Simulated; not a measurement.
Consider the redistribution: `N#[C][SnH3]` + `C[CH2][Zn][NH2]` → `[CH3][SnH2][C]#N` + `[CH3][Zn][NH2]`.

Computed with an electronic-structure code on PBE0-D4/def2-TZVP structures; ΔE is electronic, products minus reactants. CCSD(T)/CBS is the MP2 limit (def2-TZVPP, def2-QZVPP) plus CCSD(T) − MP2 in def2-TZVPP, frozen cores. DFT in def2-TZVPP. Elements past krypton have def2 core potentials. For Sn outer-core shells are correlated without core-valence functions, which leaves a few kJ/mol of doubt a bond. Scalar relativity is left out up to krypton. One conformer a species, not always the lowest.

| species | r2SCANh energy (Eh) |
| --- | --- |
| `N#[C][SnH3]` | -308.96044 |
| `C[CH2][Zn][NH2]` | -1914.51119 |
| `[CH3][SnH2][C]#N` | -348.27402 |
| `[CH3][Zn][NH2]` | -1875.21716 |

(1) Work out ΔE.

Largest T1 diagnostic among the species: 0.014.

Results:

(1) ΔE = (-348.27402) + (-1875.21716) − (-308.96044) − (-1914.51119) = -0.01955 Eh = -12.3 kcal/mol. CCSD(T)/CBS gives -13.7 kcal/mol.

In def2-TZVPP, CCSD(T) changes the Hartree–Fock value by −1.2 kcal/mol (the triples alone add −0.2 kcal/mol) and MP2 by −2.4 kcal/mol. Leaving LDA and LC-ωPBE aside and taking each functional with its dispersion term where it has one, the values, not all of them listed here, spread over 1.7 kcal/mol, from B2PLYP to B97M-V. LDA lies +1.4 kcal/mol from PBE without D4. At CCSD(T), def2-SVP lies +6.0 kcal/mol from the extrapolated value and def2-TZVPP +1.2 kcal/mol.

Wall-clock times of runs on species here (6 to 11 atoms): LC-wPBE/def2-TZVPP single point (2 runs), 1.2 to 3 s each on 4 threads; PBE0-D4/def2-TZVP vibrational analysis (4 runs), 43 s to 2.7 min each on 2 to 4 threads. They ran on Arm Neoverse V1 or Arm Neoverse V2 (where recorded). Some hosts were shared with other jobs. The program was a development build.
